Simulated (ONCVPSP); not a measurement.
## Logarithmic derivatives: Cu, ONCV

copper (Cu), optimised norm-conserving Vanderbilt (ONCV), made with ONCVPSP 4.0.1 (PBE, scalar-relativistic). Core [Ne], reference 3s2 3p6 3d10 (charge +1). Waves: 3s: rc 0.70 bohr, ncon 3, nbas 7, qcut 9.2 1/bohr, 3 projectors, debl 0.9 Ha; 3p: rc 0.76 bohr, ncon 4, nbas 7, qcut 16 1/bohr, 2 projectors, debl 1 Ha; 3d: rc 1.35 bohr, ncon 3, nbas 8, qcut 10.7 1/bohr, 3 projectors, debl 1.8 Ha. Local part: polynomial inside 0.65 bohr (lpopt 5, dvloc0 3 Ha). Core correction: none.

In the s channel the program set the typed energies aside and used -4.532, 0.250, 1.150 Ha. In the p channel the program set the typed energies aside and used -2.969, 0.250 Ha.

The phase is arctan(r·R′/R) of the radial function R(r), unwrapped; energies in Ha, scanned from -6 to 5 Ha. A pole is an energy at which the radial function vanishes at the test radius. The pseudo phase is shifted by a multiple of π to meet the all-electron one at the reference energy, and phase errors are pseudo minus all-electron; the curves can meet again beyond the range given. Levels narrower than the energy grid can be missing from the lists of poles.

Question: For each channel, where are the poles, and over which energies does the pseudopotential scatter like the atom?

Answer:

| channel | radius (bohr) | reference energy (Ha) | poles, all-electron | poles, pseudo | unbroken range about the reference energy with phases within 0.05 rad | phase error 1 Ha above the reference energy (rad) |
| --- | --- | --- | --- | --- | --- | --- |
| s | 0.71 | -4.53 | none | none | the whole range | +0.000 |
| p | 0.77 | -2.97 | 4.50 | 4.50 | the whole range | +0.000 |
| d | 1.37 | -0.50 | 0.20 | 0.20 | the whole range | +0.000 |

Note: ghosts flagged at negative energy: s at -1270.4 eV; GHOST(+) flags only above 600 eV. A true bound ghost makes a file unfit for plane-wave use.

Phases in the s channel:

| E (Ha) | all-electron | pseudo |
| --- | --- | --- |
| -5.96 | -0.787 | -0.787 |
| -5.68 | -0.841 | -0.841 |
| -5.40 | -0.890 | -0.890 |
| -5.12 | -0.936 | -0.935 |
| -4.84 | -0.978 | -0.978 |
| -4.56 | -1.016 | -1.016 |
| -4.28 | -1.052 | -1.052 |
| -4.00 | -1.085 | -1.085 |
| -3.72 | -1.115 | -1.115 |
| -3.44 | -1.144 | -1.143 |
| -3.16 | -1.170 | -1.170 |
| -2.88 | -1.194 | -1.194 |
| -2.60 | -1.217 | -1.217 |
| -2.32 | -1.238 | -1.238 |
| -2.04 | -1.258 | -1.258 |
| -1.76 | -1.276 | -1.276 |
| -1.48 | -1.294 | -1.294 |
| -1.20 | -1.310 | -1.310 |
| -0.92 | -1.326 | -1.326 |
| -0.64 | -1.340 | -1.340 |
| -0.36 | -1.354 | -1.354 |
| -0.08 | -1.367 | -1.367 |
| 0.20 | -1.380 | -1.380 |
| 0.48 | -1.391 | -1.391 |
| 0.76 | -1.403 | -1.403 |
| 1.04 | -1.414 | -1.413 |
| 1.32 | -1.424 | -1.424 |
| 1.60 | -1.434 | -1.434 |
| 1.88 | -1.443 | -1.443 |
| 2.16 | -1.452 | -1.452 |
| 2.44 | -1.461 | -1.461 |
| 2.72 | -1.470 | -1.470 |
| 3.00 | -1.478 | -1.478 |
| 3.28 | -1.486 | -1.486 |
| 3.56 | -1.493 | -1.493 |
| 3.84 | -1.501 | -1.501 |
| 4.12 | -1.508 | -1.508 |
| 4.40 | -1.515 | -1.515 |
| 4.68 | -1.522 | -1.522 |
| 4.96 | -1.528 | -1.528 |

The ONCVPSP run behind this took 5.1 s of wall time on one thread (processor not recorded).
